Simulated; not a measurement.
Consider the formal exchange of groups at a C–S bond: `BSC=C` + `NC[SeH]` → `C=CC(N)[SeH]` + `BS`.

Computed with an electronic-structure code on PBE0-D4/def2-TZVP structures; ΔE is electronic, products minus reactants. CCSD(T)/CBS is the MP2 limit (def2-TZVPP, def2-QZVPP) plus CCSD(T) − MP2 in def2-TZVPP, frozen cores. This one scheme is used for every species. DFT in def2-TZVPP. For Se outer-core shells are correlated without core-valence functions, which leaves a few kJ/mol of doubt a bond. Scalar relativity is left out up to krypton. One conformer a species, not always the lowest.

`BSC=C`:

Cartesian coordinates in Å:
```
B -0.281 -0.901 1.885
S 0.160 0.568 1.031
C 0.046 0.149 -0.670
C 0.316 1.018 -1.634
H -0.570 -1.891 1.287
H -0.268 -0.836 3.075
H -0.262 -0.870 -0.877
H 0.624 2.035 -1.421
H 0.235 0.727 -2.675
```

`NC[SeH]`:

```xyz
8

N     1.029    0.571    0.058
C    -0.377    0.282    0.176
Se   -0.705   -1.517    0.882
H     1.173    1.537   -0.215
H     1.469   -0.023   -0.632
H    -0.968    0.354   -0.744
H    -0.821    0.953    0.912
H    -0.801   -2.157   -0.436
```

`C=CC(N)[SeH]`:

```xyz
12

C     0.551   -1.451   -1.250
C     0.562   -0.278   -0.632
C    -0.494    0.174    0.313
N     0.096    0.585    1.565
Se   -1.508    1.693   -0.441
H    -0.259   -2.159   -1.105
H     1.343   -1.739   -1.930
H     1.381    0.421   -0.777
H    -1.269   -0.601    0.392
H     0.581   -0.194    1.996
H    -0.610    0.928    2.204
H    -0.373    2.620   -0.334
```

`BS`:

```xyz
5

B     0.492    0.303   -0.047
S    -1.113   -0.208   -0.574
H     1.041    1.094   -0.749
H     0.984   -0.125    0.949
H    -1.404   -1.064    0.421
```

| level | ΔE (kJ/mol) |
| --- | --- |
| r2SCAN-D4 | -12.5 |
| PBE0-D4 | -13.0 |
| ωB97X-V | -16.5 |
| CCSD(T)/def2-TZVPP | -20.9 |

Q: What does CCSD(T)/CBS give? (Estimate.)

A: The calculation gave: -18.3 kJ/mol. The listed levels differ from it by 5.8, 5.3, 1.8, -2.6 kJ/mol.

Largest T1 diagnostic among the species: 0.015.

The D4 term adds −4.4 kJ/mol with B3LYP and −2.6 kJ/mol with PBE0; it sums over pairs of atoms, weighted by their polarisabilities, and B3LYP, whose exchange is more repulsive, gets the larger term. From PBE to PBE0 (25 % exact exchange), in def2-TZVPP and without D4, ΔE moves by −3.4 kJ/mol. In def2-TZVPP, CCSD(T) changes the Hartree–Fock value by −3.9 kJ/mol (the triples alone add +0.5 kJ/mol) and MP2 changes it by −4.0 kJ/mol.

B3LYP here is the variant with VWN-RPA as its local correlation; programs differ in this.

CCSD(T)/CBS has its own doubt, a few kJ/mol and more with outer-core shells, so smaller differences from it don't rank the levels.

Wall-clock times of runs on species here (5 to 12 atoms): PBE0-D4/def2-TZVPP single point (4 runs), 0.55 to 3.4 s each on 2 to 4 threads; r2SCAN-D4/def2-TZVPP single point (4 runs), 1.2 to 5.5 s each on 2 to 4 threads; CCSD(T)/def2-QZVPP single point, 12 s on 2 threads; MP2/def2-QZVPP single point (3 runs), 18 to 23 s each on 2 to 4 threads; CCSD(T)/def2-TZVPP single point (4 runs), 1.5 s to 1.8 min each on 2 to 4 threads; PBE0-D4/def2-TZVP vibrational analysis (3 runs), 8 s to 1.9 min each on 2 threads. They ran on various AMD EPYC and Arm Neoverse processors. The hosts were shared with other jobs. The program was a development build.
